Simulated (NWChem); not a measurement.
System: C₄H₅FO; SMILES FC1OCC=1C

The following NWChem deck was run.

```
start job
memory heap 200 mb stack 900 mb global 1100 mb
geometry units angstroms noautosym nocenter noautoz
  C      0.912958    -1.918550    -0.003817
  C      0.075083    -0.700645    -0.014081
  C      0.197415     0.625189    -0.154801
  F      1.136376     1.504455    -0.355544
  O     -1.082536     1.040983    -0.033851
  C     -1.395065    -0.380109     0.139693
  H      0.844558    -2.460486     0.954584
  H      1.969107    -1.656665    -0.160795
  H      0.624978    -2.626331    -0.799443
  H     -1.846144    -0.543504     1.130440
  H     -2.070717    -0.713134    -0.663014
end
basis spherical
  * library 6-31g*
end
dft
  xc hfexch
  iterations 150
  mulliken
end
task dft energy
esp
  recalculate
  probe 0.07
  range 0.3
  factor 1.0
  spacing 0.02
end
task esp
```

Parts of the log:

```
             Northwest Computational Chemistry Package (NWChem) 7.3.0
             --------------------------------------------------------

                             Geometry "geometry" -> ""
                             -------------------------

 Output coordinates in angstroms (scale by  1.889725989 to convert to a.u.)

  No.       Tag          Charge          X              Y              Z
 ---- ---------------- ---------- -------------- -------------- --------------
    1 C                    6.0000     0.91295800    -1.91855000    -0.00381700
    2 C                    6.0000     0.07508300    -0.70064500    -0.01408100
    3 C                    6.0000     0.19741500     0.62518900    -0.15480100
    4 F                    9.0000     1.13637600     1.50445500    -0.35554400
    5 O                    8.0000    -1.08253600     1.04098300    -0.03385100
    6 C                    6.0000    -1.39506500    -0.38010900     0.13969300
    7 H                    1.0000     0.84455800    -2.46048600     0.95458400
    8 H                    1.0000     1.96910700    -1.65666500    -0.16079500
    9 H                    1.0000     0.62497800    -2.62633100    -0.79944300
   10 H                    1.0000    -1.84614400    -0.54350400     1.13044000
   11 H                    1.0000    -2.07071700    -0.71313400    -0.66301400

 Effective nuclear repulsion energy (a.u.)     233.7324169592

  xc_inp: hfexch multiplicative factor not found.

                                 NWChem DFT Module
                                 -----------------

 Summary of "ao basis" -> "ao basis" (spherical)
 ------------------------------------------------------------------------------
       Tag                 Description            Shells   Functions and Types
 ---------------- ------------------------------  ------  ---------------------
 C                           6-31g*                  6       14   3s2p1d
 F                           6-31g*                  6       14   3s2p1d
 O                           6-31g*                  6       14   3s2p1d
 H                           6-31g*                  2        2   2s

            General Information
            -------------------
          SCF calculation type: DFT
          Wavefunction type:  closed shell.
          No. of atoms     :    11
          No. of electrons :    46
           Alpha electrons :    23
            Beta electrons :    23
          Charge           :     0
          Spin multiplicity:     1
          Use of symmetry is: off; symmetry adaption is: off
          Maximum number of iterations: 150
          AO basis - number of functions:    94
                     number of shells:    46
          Convergence on energy requested:  1.00D-06
          Convergence on density requested:  1.00D-05
          Convergence on gradient requested:  5.00D-04

              XC Information
              --------------
                     Hartree-Fock (Exact) Exchange  1.000

      Superposition of Atomic Density Guess
      -------------------------------------

 Sum of atomic energies:        -327.25886354

      Non-variational initial energy
      ------------------------------

 Total energy =    -330.694601
 1-e energy   =    -911.395210
 2-e energy   =     346.968192
 HOMO         =      -0.204830
 LUMO         =       0.121477

     ---------------------------------------------
      Total Density - Mulliken Population Analysis
     ---------------------------------------------

[...]

                     NWChem Electrostatic Potential Fit Module
                     -----------------------------------------

 Atom parameters

 Number of atoms is                                   11
 Number of basis functions is                         94

 Grid parameters

 Maximum number of grid points is                  42125
 Number of grid points is                          42124
 Grid range                                     0.300000 nm
 Grid spacing                                   0.020000 nm
 Probe radius                                   0.070000 nm
 Atom radius factor                             1.000000

 Atomic radii

    1    0.100000
    6    0.147000
    8    0.136000
    9    0.128000
 FASTESP  F
  using M.O. file = ./job.movecs

    Atom              Coordinates                           Charge

                                                  ESP

    1 C     0.091296   -0.191855   -0.000382    0.034716
    2 C     0.007508   -0.070065   -0.001408   -0.352831
    3 C     0.019742    0.062519   -0.015480    0.520183
    4 F     0.113638    0.150446   -0.035554   -0.180407
    5 O    -0.108254    0.104098   -0.003385   -0.462837
    6 C    -0.139507   -0.038011    0.013969    0.352886
    7 H     0.084456   -0.246049    0.095458    0.018716
    8 H     0.196911   -0.165667   -0.016080    0.030902
    9 H     0.062498   -0.262633   -0.079944    0.020092
   10 H    -0.184614   -0.054350    0.113044    0.009565
   11 H    -0.207072   -0.071313   -0.066301    0.009015
                                            ------------
                                               -0.000000

 Dipole moment                                  1.033899

 Quadrupole moment Qxx                          1.260430
                   Qyy                         -1.435704
                   Qzz                          0.175274

 RMS deviation kJ/mol                           0.063304

 RRMS %                                        33.636520
```

Level: Hartree-Fock/6-31G* (spherical d). Geometry: optimised at PBE0/def2-SVP.
